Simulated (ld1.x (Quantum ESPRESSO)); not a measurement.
Pseudopotential generation for Hg (Z = 80): PAW, PBEsol, scalar-relativistic.

- Element: mercury
- Generator: ld1.x (Quantum ESPRESSO) 7.5
- Type: PAW
- Functional: PBEsol
- Relativity: scalar-relativistic
- Frozen core: [Xe] 4f14
- Valence charge: 12
- Reference configuration: 5d9 6s0 6p0 (charge +3)
- Partial waves: 6s (bound, empty): rcut 1.90, rcutus 2.15 bohr; 6s channel at -1.9 Ry: rcut 1.90, rcutus 2.15 bohr; 6p (bound, empty): rcut 1.85, rcutus 1.95 bohr; 6p channel at -1.15 Ry: rcut 1.85, rcutus 1.95 bohr; 5d (bound): rcut 1.95, rcutus 2.15 bohr; 5d channel at -2.45 Ry: rcut 1.95, rcutus 2.15 bohr
- Local potential: all-electron potential smoothed inside 1.75 bohr (lloc = -2)
- Core correction: Bessel-smoothed model core inside 1.65 bohr
- Augmentation charge: BG, radius 1.90 bohr

What the tests gave:

| Property | Result |
| --- | --- |
| Cutoffs needed | 25 Ry and 40 Ry (the cutoffs (Ry, on a coarse ladder) from which the occupation-weighted sum of valence levels, in a spherical-Bessel basis at the reference potential, stays within 10 and 1 mRy of its value at 400 Ry) |
| Ghost test | ghost state, extra bound levels that the all-electron valence spectrum of the same l lacks: p at -77.6 eV; a true bound ghost makes a file unfit for plane-wave use (spherical-Bessel basis up to 400 Ry, 20 bohr box) |
| Configuration tests | 2 of 7 tests not solved or not reliable; not counted: 5d10 6s0 6p1 (solver errors, printed error -3.2 eV); 5d10 6s1 6p1 (solver errors, printed error -2.6 eV) |
| Lowest eigenvalue of the overlap operator | 0.41 (s channel) |

Generation and tests took about 3.5 s on one core of a shared server CPU.
